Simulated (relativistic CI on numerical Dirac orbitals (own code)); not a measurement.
# Calculated levels, Ra XXXVII

Method of calculation: Dirac-Coulomb-Breit CI, KLI orbitals optimised for each configuration, QED by a radiative potential, unscaled Slater integrals (own radial code, finite nucleus).

Configurations in the expansion (outside the closed core [Ar] 3d10 4p6 4d10): 4s2.4f6, 4s2.4f5.5s, 4s2.4f5.5p, 4s.4f7, 4s2.4f5.6s. Levels of other configurations are missing.

The lowest level is 4s2.4f6 5D_0, with 44 % of that term; Hund's rules for 4s2.4f6 give 7F with J = 0, of which the calculation keeps J, while another term leads.

```csv
No.,Configuration,Term,J,E (cm⁻¹),%,Next component (%),Landé g
1,4s2.4f6,5D,0,0.0,44,34 3P,
2,4s2.4f6,5D,1,49500.8,48,40 7F,1.494
3,4s2.4f6,7F,2,82699.6,55,29 5D,1.418
4,4s2.4f6,7F,3,103474.0,56,13 5D,1.369
5,4s2.4f6,5G,6,107676.4,20,19 3H,1.122
6,4s2.4f6,7F,4,117657.1,51,15 5G,1.340
7,4s2.4f6,7F,0,123503.3,62,27 3P,
8,4s2.4f6,7F,5,124393.2,38,24 5G,1.300
9,4s2.4f6,7F,6,151173.0,28,24 5L,1.101
10,4s2.4f6,3F,2,156338.8,30,16 5G,0.947
11,4s2.4f6,7F,1,160015.8,40,23 3P,1.326
12,4s2.4f6,3G,3,166185.9,27,19 7F,0.973
13,4s2.4f6,7F,4,177197.8,23,23 3H,1.009
14,4s2.4f6,5L,7,177487.0,40,25 3K,1.018
15,4s2.4f6,7F,5,178754.4,26,23 3I,1.033
16,4s2.4f6,5D,2,186451.5,43,20 5F,1.230
17,4s2.4f6,3M,10,194191.2,34,23 5L,1.063
18,4s2.4f6,5L,8,196976.1,36,19 3K,1.041
19,4s2.4f6,3H,5,198083.7,16,16 5H,1.068
20,4s2.4f6,5D,3,200229.8,22,20 5G,1.102
21,4s2.4f6,5L,6,202117.6,22,20 7F,1.092
22,4s2.4f6,5H,4,202266.2,28,22 5G,1.063
23,4s2.4f6,5G,2,208079.4,34,16 3P,1.100
24,4s2.4f6,5L,9,209456.7,40,26 3M,1.071
25,4s2.4f6,5H,4,217645.5,23,17 3G,0.998
26,4s2.4f6,5D,3,219287.9,21,20 5G,1.132
27,4s2.4f6,5I,5,221472.0,26,22 3H,1.059
28,4s2.4f6,5I,7,222178.0,23,20 5H,1.086
29,4s2.4f6,5K,6,222457.2,26,20 3H,1.057
30,4s2.4f6,5D,0,226086.7,66,13 1S,
31,4s2.4f6,5K,8,231406.5,26,20 3L,1.040
32,4s2.4f6,3G,4,231584.9,21,20 5G,1.026
33,4s2.4f6,5I,6,231705.1,24,18 3I,1.057
34,4s2.4f6,5G,3,234368.8,30,15 3G,1.020
35,4s2.4f6,5K,5,235811.0,31,18 5H,1.014
36,4s2.4f6,5F,1,239697.8,41,27 3D,0.642
37,4s2.4f6,5K,7,241213.2,24,19 3K,1.078
38,4s2.4f6,3H,6,244378.4,22,21 3I,1.085
39,4s2.4f6,5G,2,246919.0,49,18 3F,0.777
40,4s2.4f6,3F,4,247444.6,29,19 5I,1.109
41,4s2.4f6,5I,8,247619.3,38,27 3K,1.134
42,4s2.4f6,5G,2,252497.3,23,19 5F,1.067
43,4s2.4f6,3O,10,253948.2,42,41 5L,1.044
44,4s2.4f6,5H,3,256518.9,25,17 5F,1.024
45,4s2.4f6,3H,5,259761.2,35,19 5H,1.061
```

Energies count from the lowest computed level.

The mean weight of the leading LS term, summed over parents, in these 45 levels is 33 %, and that of the leading jj configuration (from the same eigenvectors) 65 %, so jj coupling describes them better and the LS labels are nominal.

At this charge energies of transitions that change n are usually good to better than 1 %, and those within a shell (Δn = 0) to a few per cent. Terms inside the open d or f shell come out 10 to 20 % too wide with unscaled integrals.

LS names give the leading component of a level, which can be under half, so a name can repeat, a term be missing and a line seem to break the LS rules.

The run behind this took 2.5 s on one thread (processor not recorded).
